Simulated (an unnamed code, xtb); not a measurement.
One start relaxed at several levels (xtb for GFN2-xTB, else the unnamed code in def2-TZVP; the unnamed code runs restricted): CH8Si3, drawn as [SiH3]/C=[SiH]\[SiH3].

```xyz
12

Si    -0.4415     0.4060     1.2685
C     -0.8805     1.2137    -0.1311
Si    -0.2805     0.6506    -1.7812
Si     0.8903    -1.3910     1.2114
H     -0.9406     0.8859     2.5654
H     -1.5275     2.0813    -0.0669
H      1.1892     0.6910    -1.8055
H     -0.7340    -0.7275    -2.0208
H     -0.8162     1.5354    -2.8259
H      1.1042    -1.8883     2.5784
H      0.2569    -2.4380     0.3961
H      2.1802    -1.0193     0.6114
```
Charge 0, spin multiplicity 1.

The start has about Cs symmetry, which a relaxation tends to keep; saddle points are then followed down their imaginary modes, and whether a run stops on one can hang on numerical noise. Bonds are judged by distance (1.2 times the sum of covalent radii, 1.32 for bridging hydrogen, 1.5 where pieces are held stiffly; atoms across a flat four-ring of two O, N, S or halogen bridges, and doubly bridged s-block atoms, are not joined).

| level | first stationary point | lowering from it (kcal/mol) | final structure | point group | C–Si bonds (Å) | Si–Si bonds (Å) | C–H bonds (Å) | lowest mode (cm⁻¹) | rough cost (core-s, shared machine) |
|---|---|---|---|---|---|---|---|---|---|
| GFN2-xTB | probably a shallow saddle point (55i cm⁻¹; another run reaches a lower structure with the same bonds) | 0.3 | same bonds | C1 | 1.770 to 1.868 | 2.293 | 1.085 | 44 | - |
| PBE | saddle of order 2, 134i, 67i cm⁻¹ | 1.9 | same bonds | Cs | 1.727 to 1.847 | 2.343 | 1.096 | 56 | 400 |
| B3LYP (VWN5) | saddle of order 2, 136i, 71i cm⁻¹ | 1.9 | same bonds | C1 | 1.715 to 1.843 | 2.346 | 1.088 | 20 | 800 |

GFN2-xTB: Another start of this set ends 5.22 kcal/mol lower at this level ([SiH2]=C([SiH3])[SiH3]; C2v).
PBE: Another start of this set ends 7.52 kcal/mol lower at this level (C[SiH2][SiH]=[SiH2]; C1).
B3LYP (VWN5): Another start of this set ends 3.66 kcal/mol lower at this level ([SiH2]=C([SiH3])[SiH3]; C2v).
